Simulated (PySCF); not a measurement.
Positional isomers: pyrrole boryl. All species are isolated molecules in the gas phase. One relaxed conformer stands for each flexible species; it need not be the lowest. Strings in code marks are SMILES.

Quantity: electronic energy of isomers of C4H6BN relative to `Bc1ccc[nH]1`, in kcal/mol.

Case: `Bc1cc[nH]c1`. Geometry of `c1c[nH]cc1B` (neutral, multiplicity 1, Å):

```xyz
12

B      2.1243     0.0888     0.1652
C      0.6190     0.0497     0.0569
C     -0.3462     1.0719     0.3740
C     -1.5929     0.5836     0.1161
N     -1.4422    -0.7114    -0.3525
C     -0.1306    -1.0379    -0.3912
H      2.6857     1.0656     0.5608
H      2.7714    -0.8663    -0.1469
H     -0.1182     2.0551     0.7511
H     -2.5701     1.0234     0.2175
H     -2.1989    -1.3156    -0.6227
H      0.1987    -2.0068    -0.7283
```

Task: Give the electronic energy of isomers of C4H6BN relative to `Bc1ccc[nH]1` at the level PBE/6-31G* // B3LYP-D3(BJ)/def2-TZVP (PySCF).

Result: 4.89 kcal/mol.
